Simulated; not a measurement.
Consider the isomerisation: `[F][Zn][CH2]S` → `C[S][Zn][F]`.

Calculated with an electronic-structure code (gas phase, PBE0-D4/def2-TZVP geometries, no zero-point term in ΔE). CBS: MP2 limit from def2 TZ/QZ plus the TZ coupled-cluster correction, frozen cores. Scalar relativity is left out up to krypton. One conformer a species, not always the lowest.

```
        species  CCSD/def2-SVP energy (Eh)
`[F][Zn][CH2]S`                -2314.69290
  `C[S][Zn][F]`                -2314.72748
```

Q: Work out ΔE.

A: ΔE = (-2314.72748) − (-2314.69290) = -0.03458 Eh = -90.8 kJ/mol. CCSD(T)/CBS gives -94.6 kJ/mol.

Largest T1 diagnostic among the species: 0.016.

At CCSD(T), def2-SVP lies +5.5 kJ/mol from the extrapolated value and def2-TZVPP +6.6 kJ/mol. In def2-TZVPP, CCSD(T) changes the Hartree–Fock value by +22.3 kJ/mol (the triples alone add +2.0 kJ/mol) and MP2 changes it by +22.5 kJ/mol.

Wall-clock times of runs on species here: PBE0-D4/def2-TZVP vibrational analysis (2 runs), 71 to 78 s each. They ran on 4 threads of Arm Neoverse V2 (where recorded). Some shared hosts; development build.
